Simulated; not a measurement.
Stretching the B1–F4 bond in BFH2 (SMILES BF) (multiplicity 1 held, fragments rigid). Energies count from the point at 1.321 Å.
Geometry at that point (charge 0, multiplicity 1):
```xyz
4

B     -0.0967    -0.3495    -0.5679
H     -1.2005    -0.3839    -1.0191
H      0.8475    -0.8923    -1.0548
F      0.0929     0.3360     0.5459
```

Signs of static correlation in cc-pVTZ, from runs.

```tsv
R (Å)	T1 of restricted CCSD	⟨S²⟩ of UHF	largest double amplitude of restricted CCSD
1.057	0.010	0.000	0.026
1.189	0.011	0.000	0.026
1.321	0.013	0.000	0.026
1.454	0.015	0.000	0.026
1.586	0.017	0.000	0.031
1.784	0.020	0.000	0.042
1.982	0.024	0.000	___
2.313	0.035	0.621	0.131
2.643	0.056	0.885	0.196
3.039	0.096	0.972	0.326
3.568	0.172	1.000	___
4.229	0.253	1.006	1.218
```

### Question
Fill in the missing entries.

### Answer

- 1.982, largest double amplitude of restricted CCSD: 0.076
- 3.568, largest double amplitude of restricted CCSD: 0.669

Doubts at one or more of the structures used: a restricted determinant that unrestricted orbitals would lower (R-CCSD(T)/cc-pVTZ); T1 above 0.05 (R-CCSD(T)/cc-pVTZ, U-CCSD(T)/cc-pVTZ); other coupled-cluster roots lie near (R-CCSD(T)/cc-pVTZ); a spin-contaminated determinant (U-CCSD(T)/cc-pVTZ).
